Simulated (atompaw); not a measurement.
PBE PAW (atompaw) dataset for Ba, scalar-relativistic all-electron reference.

The input file (atompaw 4.2.0.5):

```
Ba 56
GGA-PBE scalarrelativistic loggrid 2001 logderivrange -5 5 251
6 6 5 0 0 0
6 0 1
6 1 1
5 2 0
0 0 0
c
c
c
c
v
v
c
c
c
v
v
c
c
v
3
3.00 2.45 2.75 2.80
n
n
y
0.45
n
y
0.35
y
2.15
n
custom polynom vanderbiltortho sinc
4 0.5 troulliermartins
1.95
3.00
2.10
3.00
3.00
3.00
3.00
3.00
PWSCFOUT
UPFDX 0.0125d0 UPFXMIN -7.d0 UPFZMESH 56.d0
END
```

Command:

```bash
atompaw < Ba.input > Ba.log
```

Output (summary file):

```
Completed calculations for Ba (AE)

 Exchange-correlation type: GGA, Perdew-Burke-Ernzerhof

 Radial integration grid is logarithmic
 r0 =   1.1975110E-04 h =   6.7060616E-03   n =      2001 rmax =   8.0000000E+01

 Scalar relativistic calculation

 AEatom converged in  36 iterations
   nz     =  56.00
   delta  =       2.760477068365E-15

 All Electron Orbital energies:
  n  l      occupancy      energy
  1  0      2.0000000E+00 -2.7386717E+03
  2  0      2.0000000E+00 -4.3294613E+02
  3  0      2.0000000E+00 -9.1457187E+01
  4  0      2.0000000E+00 -1.8012670E+01
  5  0      2.0000000E+00 -2.5596307E+00
  6  0      1.0000000E+00 -2.7995195E-01
  2  1      6.0000000E+00 -3.8822321E+02
  3  1      6.0000000E+00 -7.7121531E+01
  4  1      6.0000000E+00 -1.3389243E+01
  5  1      6.0000000E+00 -1.4594834E+00
  6  1      1.0000000E+00 -1.2774142E-01
  3  2      1.0000000E+01 -5.6307430E+01
  4  2      1.0000000E+01 -6.6774292E+00
  5  2      0.0000000E+00 -2.0816846E-01

 Total energy
   Total                    :   -16270.98042102792169

 ---
 Completed calculations for Ba (SC)

 Exchange-correlation type: GGA, Perdew-Burke-Ernzerhof

 Radial integration grid is logarithmic
 r0 =   1.1975110E-04 h =   6.7060616E-03   n =      2001 rmax =   8.0000000E+01

 Scalar relativistic calculation

 SCatom converged in   4 iterations
   nz     =  56.00
   delta  =       1.150820520429E-14

 Valence Electron Orbital energies:
  n  l      occupancy      energy
   5  0      2.0000000E+00 -2.5596307E+00
   6  0      1.0000000E+00 -2.7995195E-01
   5  1      6.0000000E+00 -1.4594834E+00
   6  1      1.0000000E+00 -1.2774142E-01
   5  2      0.0000000E+00 -2.0816846E-01

 Total energy
   Total                    :   -16270.98042100418570
   Valence                  :     -435.88816928560493

 PAW parameters:
       lmax =            3
         rc =    3.0123612551233894
        irc =         1512
   rc_shape =    2.4633778885355948
    rc_vloc =    2.7608588778836238
    rc_core =    2.8169672634317733
   Vloc: Norm-conserving Troullier-Martins with l= 4;e=   5.0000E-01
   Projector type: polynomial pseudization + Vanderbilt ortho.
   Sinc^2 compensation charge shape zeroed at   2.4634E+00

 Number of basis functions     8
 No.   n  nodes  l      Energy         Cp coeff         Occ
  1    5    4    0   -0.2559631E+01  0.2492976E+01  0.2000000E+01
  2    6    5    0   -0.2799520E+00  0.2401662E+02  0.1000000E+01
  3    5    3    1   -0.1459483E+01  0.4064325E+01  0.6000000E+01
  4    6    4    1   -0.1277414E+00  0.1104958E+03  0.1000000E+01
  5    5    2    2   -0.2081685E+00  0.1717296E+03  0.0000000E+00
  6  999    3    2    0.4500000E+00  0.4865430E+01  0.0000000E+00
  7  999    0    3    0.3500000E+00  0.1489223E+01  0.0000000E+00
  8  999    1    3    0.2150000E+01 -0.1155458E+01  0.0000000E+00

 Eigenvalues of overlap operator (in the basis of projectors):
    1        1.48563830E-01
    2        5.94974015E-01
    3        7.85678531E-01
    4        9.32354849E-01
    5        2.50962687E+01
    6        5.09529172E+02
    7        8.51351111E+02
    8        1.37246662E+03

 Orbital leakage outside PAW augmentation regions
   orb  is_core?  %out_of_sphere
   1 0    T           0.00
   2 0    T          -0.00
   3 0    T          -0.00
   4 0    T           0.00
   5 0    F           1.78
   6 0    F          88.17
   2 1    T           0.00
   3 1    T          -0.00
   4 1    T           0.00
   5 1    F           6.57
   6 1    F          95.99
   3 2    T          -0.00
   4 2    T           0.00
   5 2    F          51.56

 Summary of PAW energies
   Total valence energy     :   -435.88816772682139
   Smooth energy            :     12.95216562924912
   One center               :   -448.84033335607052
   Smooth kinetic           :     13.90373086116017
   Vloc energy              :     -3.65800029620937
   Smooth exch-corr         :     -8.54826847616223
   One-center xc            :   -386.30986260683562
```

The run took about 7.3 s on one core of a shared server CPU.
